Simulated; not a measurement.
Reactions of F2H4O2Si2, SMILES `O[SiH](F)[SiH](O)F`.

Isolated molecules relaxed with PBE0-D4/def2-TZVP; ΔE leaves out vibrations. CCSD(T)/CBS adds triple-zeta CCSD(T) − MP2 to the extrapolated MP2 energy (def2 sets, frozen cores). This one scheme is used for every species, atoms too. Open shells (•) are unrestricted, without spin–orbit coupling. Spin–orbit coupling would lower the free atoms: a little for F. def2 core potentials past Kr. Bonds to Te are less sure, by a few kJ/mol each and by 10 to 20 or more in all where they break to atoms, as the def2 sets lack core-valence functions. One conformer a species, not always the lowest.

**Question.** Order these by ΔE at CCSD(T)/CBS, lowest first. (Best estimate.)
A. `O[Si@H](F)[Si@@H](O)F` + `C[SiH](O)O` → `C[Si@H](O)O[Si@@H](O)F` + `O[SiH2]F`
B. `O[Si@H](F)[Si@@H](O)F` + `BO` → `BO[SiH](O)F` + `O[SiH2]F`
C. `O[Si@H](F)[Si@@H](O)F` + H₂Te → `O[SiH](F)[TeH]` + `O[SiH2]F`
D. `O[Si@H](F)[Si@@H](O)F` → F• + `O[SiH][SiH](O)F`•
E. `O[Si@H](F)[Si@@H](O)F` + H₂ → `O[SiH](F)[SiH2]F` + H₂O
F. `O[Si@H](F)[Si@@H](O)F` → `O[SiH](O)F` + `F[SiH]`
G. `O[Si@H](F)[Si@@H](O)F` + CH₃SH → `CS[SiH](O)F` + `O[SiH2]F`
H. `O[Si@H](F)[Si@@H](O)F` + HCl → `O[Si@H](Cl)[Si@@H](O)F` + H–F

**Answer.** A (-174.9 kJ/mol), B (-138.6 kJ/mol), G (-96.1 kJ/mol), C (-87.8 kJ/mol), H (+34.3 kJ/mol), E (+87.3 kJ/mol), F (+165.1 kJ/mol), D (+657.5 kJ/mol).

Largest T1 diagnostic: 0.015, for `F[SiH]`.

Wall-clock times of runs on species here (2 to 14 atoms): PBE0-D4/def2-TZVP vibrational analysis (15 runs), 0.15 s to 3.6 min each on 2 to 4 threads; PBE0-D4/def2-TZVP relaxation (19 runs), 0.15 s to 1.8 min each on 2 to 4 threads, plus one NVIDIA H100 GPU for 2 of the runs. They ran on various AMD EPYC, Arm Neoverse and Intel Xeon processors (where recorded). Some hosts and some GPUs were shared with other jobs. The program was a development build.
